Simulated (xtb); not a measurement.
xtb input (GFN-FF):

```bash
xtb mol.xyz --gfnff --opt tight --chrg 0 --uhf 2
```
mol.xyz:
```
2

Mg    -0.00000000    -0.00000000    -0.75643864
O      0.00000000     0.00000000     1.13465797
```

Output:

```
           -------------------------------------------------
          |                Calculation Setup                |
           -------------------------------------------------

          ==================== Thresholds ====================
          CN  :   150.00000
          rep :   500.00000
          disp:  2500.00000
          HB1 :   250.00000
          HB2 :   450.00000

          Pauling EN used:
          Z : 8  EN :  3.44
          Z :12  EN :  1.31
          electric field strengths (au): 0.000

           -------------------------------------------------
          |           Force Field Initialization            |
           -------------------------------------------------

          distances ...
          ----------------------------------------
          generating topology and atomic info file ...
          pair mat ...
          computing topology distances matrix with Floyd-Warshall algo ...
          making topology EEQ charges ...
          #fragments for EEQ constrain: 1
          ----------------------------------------
          generating topology and atomic info file ...
          pair mat ...
          computing topology distances matrix with Floyd-Warshall algo ...
          making topology EEQ charges ...
          #fragments for EEQ constrain: 1
          rings ...
          # BATM   0
          # H in HB   0
          doing iterative Hueckel for 1 subsystem(s) ...

  atom   neighbors  erfCN metchar sp-hybrid imet pi  qest     coordinates
    1  Mg      1    0.97   0.03         0    1    0   0.195   -0.000000   -0.000000   -1.429462
    2  O       1    0.97   0.00         1    0    0  -0.195    0.000000    0.000000    2.144193

          #atoms :   2
          #bonds :   1
          #angl  :   0
          #tors  :   0
          #nmol  :   1
          #optfrag :   1
           -------------------------------------------------
          |                   G F N - F F                   |
          |          A general generic force-field          |
          |                  Version 1.0.3                  |
           -------------------------------------------------
          Number of HB bonds (bound hydrogen)     0
          Number of HB bonds (unbound hydrogen)   0
          Number of XB bonds                      0

 E+G (total)                   0 d,  0 h,  0 min,  0.000 sec
 distance/D3 list               ...        0 min,  0.000 sec (  1.243%)
 non bonded repulsion           ...        0 min,  0.000 sec (  9.757%)
 dCN                            ...        0 min,  0.000 sec (  1.842%)
 EEQ energy and q               ...        0 min,  0.000 sec ( 15.326%)
 D3                             ...        0 min,  0.000 sec ( 24.375%)
 EEQ gradient                   ...        0 min,  0.000 sec ( 10.588%)
 bonds                          ...        0 min,  0.000 sec ( 11.663%)
 bend and torsion               ...        0 min,  0.000 sec (  0.968%)
 bonded ATM                     ...        0 min,  0.000 sec (  0.684%)
 HB/XB (incl list setup)        ...        0 min,  0.000 sec ( 12.585%)

         :::::::::::::::::::::::::::::::::::::::::::::::::::::
         ::                     SUMMARY                     ::
         :::::::::::::::::::::::::::::::::::::::::::::::::::::
         :: total energy              -0.108163189922 Eh    ::
         :: gradient norm              0.033799786674 Eh/a0 ::
         ::.................................................::
         :: bond energy               -0.071287315611 Eh    ::
         :: angle energy               0.000000000000 Eh    ::
         :: torsion energy             0.000000000000 Eh    ::
         :: repulsion energy           0.001251699785 Eh    ::
         :: electrostat energy        -0.037780790950 Eh    ::
         :: dispersion energy         -0.000346783147 Eh    ::
         :: HB energy                  0.000000000000 Eh    ::
         :: XB energy                  0.000000000000 Eh    ::
         :: bonded atm energy          0.000000000000 Eh    ::
         :: external energy            0.000000000000 Eh    ::
         :: add. restraining           0.000000000000 Eh    ::
         :: total charge               0.000000000000 e     ::
         :::::::::::::::::::::::::::::::::::::::::::::::::::::

      -----------------------------------------------------------
     |                   =====================                   |
     |                        A N C O P T                        |
     |                   =====================                   |
     |               Approximate Normal Coordinate               |
     |                Rational Function Optimizer                |
      -----------------------------------------------------------
      -----------------------------------------------------------
     |                   =====================                   |
     |                        A N C O P T                        |
     |                   =====================                   |
     |               Approximate Normal Coordinate               |
     |                Rational Function Optimizer                |
      -----------------------------------------------------------

          ...................................................
          :                      SETUP                      :
          :.................................................:
          :   optimization level             tight          :
          :   max. optcycles                   200          :
          :   ANC micro-cycles                  20          :
          :   degrees of freedom                 1          :
          :.................................................:
          :   RF solver                   davidson          :
          :   write xtbopt.log                true          :
          :   linear (good luck)              true          :
          :   energy convergence         0.1000000E-05 Eh   :
          :   grad. convergence          0.8000000E-03 Eh/α :
          :   maxmium RF displ.          1.0000000          :
          :   Hlow (freq-cutoff)         0.1000000E-01      :
          :   Hmax (freq-cutoff)         5.0000000          :
          :   S6 in model hess.         20.0000000          :
          ...................................................

generating ANC from exact Hessian ...
Using GFN-FF Lindh-Hessian
 Shifting diagonal of input Hessian by    0.0000000000000000
 Lowest  eigenvalues of input Hessian
    0.000000    0.000000    0.000000    0.000000    0.000000    0.641014
 Highest eigenvalues
    0.000000    0.000000    0.000000    0.000000    0.000000    0.641014

........................................................................
.............................. CYCLE    1 ..............................
........................................................................
     iter. time                 ...        0 min,  0.000 sec
 * total energy  :    -0.1081632 Eh     change        0.0000000E+00 Eh
   gradient norm :     0.0337998 Eh/α   predicted     0.0000000E+00 (   0.00%)
   displ. norm   :     0.0525828 α      lambda       -0.1777289E-02
   maximum displ.:     0.0525828 α      in ANC's #1, #1, #1, ...

........................................................................
.............................. CYCLE    2 ..............................
........................................................................
     iter. time                 ...        0 min,  0.000 sec
 * total energy  :    -0.1096710 Eh     change       -0.1507768E-02 Eh
   gradient norm :     0.0233535 Eh/α   predicted    -0.8911013E-03 ( -40.90%)
   displ. norm   :     0.1159719 α      lambda       -0.2708349E-02
   maximum displ.:     0.1159719 α      in ANC's #1, #1, #1, ...

........................................................................
.............................. CYCLE    3 ..............................
........................................................................
     iter. time                 ...        0 min,  0.000 sec
 * total energy  :    -0.1108588 Eh     change       -0.1187843E-02 Eh
   gradient norm :     0.0038250 Eh/α   predicted    -0.1372388E-02 (  15.54%)
   displ. norm   :     0.0163172 α      lambda       -0.6241226E-04
   maximum displ.:     0.0163172 α      in ANC's #1, #1, #1, ...

........................................................................
.............................. CYCLE    4 ..............................
........................................................................
     iter. time                 ...        0 min,  0.000 sec
 * total energy  :    -0.1108870 Eh     change       -0.2820325E-04 Eh
   gradient norm :     0.0003485 Eh/α   predicted    -0.3121503E-04 (  10.68%)
   displ. norm   :     0.0020440 α      lambda       -0.4763650E-06
   maximum displ.:     0.0020440 α      in ANC's #1, #1, #1, ...

........................................................................
.............................. CYCLE    5 ..............................
........................................................................
     iter. time                 ...        0 min,  0.000 sec
 * total energy  :    -0.1108872 Eh     change       -0.1849839E-06 Eh
   gradient norm :     0.0001678 Eh/α   predicted    -0.2374694E-06 (  28.37%)
   displ. norm   :     0.0006644 α      lambda       -0.7304554E-07
   maximum displ.:     0.0006644 α      in ANC's #1, #1, #1, ...

   *** GEOMETRY OPTIMIZATION CONVERGED AFTER 5 ITERATIONS ***

------------------------------------------------------------------------
 total energy gain   :        -0.0027240 Eh       -1.7093 kcal/mol
 total RMSD          :         0.1090935 a0        0.0577 Å
 total power (kW/mol):        -1.4303719 (step)********** (real)
------------------------------------------------------------------------

 ANCopt (total)                0 d,  0 h,  0 min,  0.000 sec
 optimizer setup                ...        0 min,  0.000 sec ( 13.150%)
 model hessian                  ...        0 min,  0.000 sec (  3.415%)
 ANC generation                 ...        0 min,  0.000 sec ( 14.807%)
 coordinate transformation      ...        0 min,  0.000 sec (  2.971%)
 single point calculation       ...        0 min,  0.000 sec ( 12.987%)
 optimization log               ...        0 min,  0.000 sec ( 11.715%)
 hessian update                 ...        0 min,  0.000 sec (  1.280%)
 rational function              ...        0 min,  0.000 sec ( 15.841%)

================
 final structure:
================
2
 xtb: 6.7.1 (edcfbbe)
Mg           0.00000000000000        0.00000000000000       -0.69870882081527
O            0.00000000000000        0.00000000000000        1.07692815081527
Note: The following floating-point exceptions are signalling: IEEE_DIVIDE_BY_ZERO IEEE_UNDERFLOW_FLAG IEEE_DENORMAL
normal termination of xtb

 Bond Distances (Angstroems)
 ---------------------------
Mg1-O2=1.7756        O2-Mg1=1.7756
 Mg O  Rav=1.7756 sigma=0.0000  Rmin=1.7756  Rmax=1.7756     1

 selected bond angles (degree)
 --------------------

 selected dihedral angles (degree)
 ---------------------------------

           -------------------------------------------------
          |                Final Singlepoint                |
           -------------------------------------------------
         :::::::::::::::::::::::::::::::::::::::::::::::::::::
         ::                     SUMMARY                     ::
         :::::::::::::::::::::::::::::::::::::::::::::::::::::
         :: total energy              -0.110887189341 Eh    ::
         :: gradient norm              0.000167839776 Eh/a0 ::
         ::.................................................::
         :: bond energy               -0.074770714716 Eh    ::
         :: angle energy               0.000000000000 Eh    ::
         :: torsion energy             0.000000000000 Eh    ::
         :: repulsion energy           0.002858316844 Eh    ::
         :: electrostat energy        -0.038627798979 Eh    ::
         :: dispersion energy         -0.000346992490 Eh    ::
         :: HB energy                  0.000000000000 Eh    ::
         :: XB energy                  0.000000000000 Eh    ::
         :: bonded atm energy          0.000000000000 Eh    ::
         :: external energy            0.000000000000 Eh    ::
         :: add. restraining           0.000000000000 Eh    ::
         :: total charge              -0.000000000000 e     ::
         :::::::::::::::::::::::::::::::::::::::::::::::::::::

           -------------------------------------------------
          |                Property Printout                |
           -------------------------------------------------

molecular dipole:
                 x           y           z       tot (Debye)
 q only:        0.000       0.000      -0.758       1.928
           -------------------------------------------------
          |                Geometry Summary                 |
           -------------------------------------------------

      molecular mass/u    :       40.3044565
   center of mass at/Å    :        0.0000000       0.0000000       0.0061545
  moments of inertia/u·Å² :        0.0000000E+00   0.3041976E+02   0.3041976E+02
rotational constants/cm⁻¹ :             Infinity   0.5541672E+00   0.5541672E+00

optimized geometry written to: xtbopt.xyz

           -------------------------------------------------
          | TOTAL ENERGY               -0.110887189341 Eh   |
          | GRADIENT NORM               0.000167839776 Eh/α |
           -------------------------------------------------
########################################################################
[WARNING] Runtime exception occurred
-1- gfnff_setup: Could not read topology file.
########################################################################

------------------------------------------------------------------------
------------------------------------------------------------------------
 total:
 SCF:
 ANC optimizer:
```
